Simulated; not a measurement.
Coupled-cluster diagnostics for GaH2Et (C₂H₇Ga).

Geometry of the singlet (PBE0-D4/def2-SVP):

Cartesian coordinates in Å:
```
Ga 1.349 -0.090 -0.993
H 2.007 -1.516 -1.141
H 1.561 0.965 -2.146
C 0.224 0.330 0.581
C -1.221 -0.144 0.401
H 0.246 1.417 0.763
H 0.668 -0.150 1.469
H -1.840 0.087 1.284
H -1.711 0.336 -0.463
H -1.283 -1.234 0.245
```

Correlated methods freeze 11 core orbitals; core or outer-core shells of Ga are correlated, in sets that lack core-valence functions.

(1) Estimate the CCSD(T) correlation energy, the shares of MP2 and (T), T1 and the reference's ⟨S²⟩ for: charge 0, singlet, own geometry in def2-TZVPP; and the rough time on 4 threads of Arm Neoverse V2 on a shared host.

## Answers

(1) 
| state | basis | correlation (eV) | MP2 share (%) | (T) share (%) | T1 | ⟨S²⟩ (pure) | wall time |
| --- | --- | --- | --- | --- | --- | --- | --- |
| charge 0, singlet, own geometry | def2-TZVPP | -17.708 | 91.5 | 3.6 | 0.011 | 0.00 (0.00) | 53 s |
Customary marks for T1 are 0.02 (closed shells), 0.045 (open shells) and about 0.05 (3d metals). T1 stays under 0.02 throughout.
